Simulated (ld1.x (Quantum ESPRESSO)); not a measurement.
# LDA (PZ) PAW dataset for silver, scalar-relativistic all-electron reference.

- Element: silver
- Generator: ld1.x (Quantum ESPRESSO) 7.5
- Type: PAW
- Functional: LDA (PZ)
- Relativity: scalar-relativistic
- Frozen core: [Ar] 3d10
- Valence charge: 19
- Reference configuration: 4s2 4p6 4d10 5s1 5p0
- Partial waves: 4s (bound): rcut 1.45, rcutus 1.65 bohr; 5s (bound): rcut 1.45, rcutus 1.65 bohr; 4p (bound): rcut 1.45, rcutus 1.80 bohr; 5p (bound, empty): rcut 1.45, rcutus 1.80 bohr; 4d (bound): rcut 2.05, rcutus 2.20 bohr; 4d channel at 1.9 Ry: rcut 2.05, rcutus 2.20 bohr
- Local potential: all-electron potential smoothed inside 1.35 bohr (lloc = -1)
- Core correction: a·sin(br)/r model core, default radius (ld1.x builds one for every PAW set, though the input has nlcc=.false.)
- Augmentation charge: BESSEL, radius 1.40 bohr

Calculated quality:

```
Configuration tests                       : test run stopped at test 2 of 9 (negative rho)
Lowest eigenvalue of the overlap operator : -0.42 (p channel); it is negative, so in a basis up to 400 Ry S is not positive definite and the file is unfit for use
```

The ghost test of this file was not conclusive. Its overlap operator is not positive definite in a basis up to 400 Ry (lowest eigenvalue p -0.42), so the file is unfit for use: the generalised eigenproblem breaks down once the basis is large enough, and its test numbers describe a broken file.

Generation and tests took about 1.2 s on one core of a shared server CPU.
